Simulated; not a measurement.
Reactions of CH7BSSi, SMILES `CB([SiH3])S`.

Isolated molecules relaxed with PBE0-D4/def2-TZVP; ΔE leaves out vibrations. CCSD(T)/CBS is the MP2 limit (def2-TZVPP, def2-QZVPP) plus CCSD(T) − MP2 in def2-TZVPP, frozen cores. This one scheme is used for every species, atoms too. DFT in def2-TZVPP. No spin–orbit coupling; open shells (•) take unrestricted orbitals. Spin–orbit coupling would lower the free atoms: a little for B, C, S, Si. Elements past krypton have def2 core potentials. For Cd, Ge outer-core shells are correlated without core-valence functions, so the limit isn't a true one: a few kJ/mol of doubt a bond, and 10 to 20 or more in all where bonds break to atoms. Scalar relativity is left out up to krypton. One conformer a species, not always the lowest.

```csv
reaction,CCSD(T)/CBS(def2) (kJ/mol)
`CB([SiH3])S` → B• + C• + 7 H• + S• + Si•,3717
`CB([SiH3])S` → `CBS[SiH3]`,?
`CB([SiH3])S` + `[OH][GeH]([F])[F]` → `[F][GeH]([F])[O][SiH3]` + `CBS`,-112
`CB([SiH3])S` + NH₃ → `CB(N)S` + SiH₄,-119
`CB([SiH3])S` + `[OH][Cd][Cl]` → `[SiH3][O][Cd][Cl]` + `CBS`,-119
`CB([SiH3])S` + CH₄ → `CB(C)[SiH3]` + H₂S,102
`CB([SiH3])S` → `BS[SiH2]C`,?
```

Q: Fill in the missing values. (An estimate is asked.)

A: The calculation gave: `CB([SiH3])S` → `CBS[SiH3]`: -65.0 kJ/mol; `CB([SiH3])S` → `BS[SiH2]C`: -62.6 kJ/mol.

Largest T1 diagnostic: 0.015, for `[OH][Cd][Cl]`.

Wall times of runs on species here (3 to 13 atoms): PBE0-D4/def2-TZVPP single point (14 runs), 0.25 to 4.8 s each; PBE0-D4/def2-TZVP vibrational analysis (13 runs), 1.7 s to 3.4 min each. They ran on 2 to 4 threads of various AMD EPYC, Arm Neoverse and Intel Xeon processors (where recorded). Some hosts were shared, so the times are rough. The program was a development build.
